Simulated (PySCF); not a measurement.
One molecule, one basis, several functionals.

Compound: CH₇GeN.
Cartesian coordinates in Å at the PBE0-D3(BJ)/def2-SVP level; atoms count from 1:
```xyz
10
CH7GeN angstrom
C     -1.3132   -0.1791    0.3955
Ge     0.3837    0.6660   -0.0453
N      1.7123   -0.5796    0.2376
H     -2.1395    0.5425    0.3185
H     -1.2776   -0.5740    1.4207
H     -1.5186   -1.0121   -0.2933
H      0.6974    1.8409    0.9029
H      0.3267    1.2148   -1.4975
H      1.6554   -1.3918   -0.3722
H      2.6534   -0.2013    0.1610
```

PySCF, pcSseg-2 basis, density fitting, gas phase, PBE0-D3(BJ)/def2-SVP geometry. One functional is left out:

```csv
functional,exact exchange (%),HOMO energy (eV),LUMO energy (eV),dipole moment (D)
B97-D,0,-5.80,-0.25,0.827
BLYP,0,-5.69,-0.37,0.832
BP86,0,-5.90,-0.30,0.830
LDA,0,-5.90,-0.50,0.853
OPBE,0,-5.75,-0.19,0.816
PBE,0,-5.79,-0.37,0.829
B3LYP,20,-6.98,0.08,0.858
PBE0,25,-7.21,0.39,0.859
mPW1PW91,25,-7.24,0.40,0.859
BHandHLYP,50,-8.55,0.96,0.896
```

Q: Predict the row of B97-2 (21 % exact exchange) by straight lines through the other rows, and check it.

A: 
```csv
property,line,computed,computed − line,"B3LYP (20 %), for comparison"
HOMO energy (eV),-6.98,-6.94,+0.04,-6.98
LUMO energy (eV),0.22,0.42,+0.20,0.08
dipole moment (D),0.857,0.850,-0.007,0.858
```

Q: Which of these properties follows the share of exact exchange most closely, and which least?

A: Most closely the HOMO energy, least the dipole moment; the correlations over the tabulated rows are HOMO energy -0.998, LUMO energy 0.979, dipole moment 0.921. The HOMO energy moves by -0.556 eV for every 10 %. Functionals with the same share still differ in their other parts: at 0 % BLYP and BP86 differ by 0.21 eV in it.

Time and hardware: 11 timed runs behind this (inputs of 10 atoms) took 17 to 25 s of wall time each (median 21 s), on one thread of Arm Neoverse V2. Among them: PBE0/pcSseg-2 NMR shielding, 17 s; B97-2/pcSseg-2 NMR shielding, 17 s; B3LYP/pcSseg-2 NMR shielding, 19 s; OPBE/pcSseg-2 NMR shielding, 24 s; BLYP/pcSseg-2 NMR shielding, 24 s; PBE/pcSseg-2 NMR shielding, 25 s. This isn't a like-for-like benchmark. The hosts were shared, so the times are rough.
